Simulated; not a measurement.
Species: the mendelevium ion Md7+. Configuration: [Rn] 5f8. Method: Dirac Kohn-Sham, exchange-only PBE, spin-unpolarised, spherical densities, finite nucleus; open shells fill j = l - 1/2 first; Fermi nuclear charge, rms radius 5.89 fm (estimated from 0.836 A^(1/3) + 0.57 fm); computed with a radial shooting solver on a logarithmic mesh with Libxc functionals.

Spin-orbit splittings of the eigenvalues, e(l+1/2) - e(l-1/2), with zeta = 2 splitting/(2l+1) and mean radii in bohr:

shell  occ.  splitting (eV)  zeta (eV)  <r> j=l-1/2  <r> j=l+1/2
2p        6            6158       4105      0.03877      0.05031
3p        6            1453      968.7       0.1188       0.1394
3d       10           277.0      110.8       0.1196       0.1255
4p        6           396.5      264.3       0.2712       0.3103
4d       10           69.98      27.99       0.3036       0.3147
4f       14           19.57      5.592       0.2969       0.3022
5p        6           104.6      69.73       0.5706       0.6504
5d       10           15.74      6.297       0.7042       0.7300
5f        8           2.754     0.7868       0.9157       0.9338
6p        6           21.45      14.30        1.246        1.429
6d        0           2.474     0.9896        1.730        1.787

The run behind this took 0.27 s of wall time on one thread (processor not recorded).
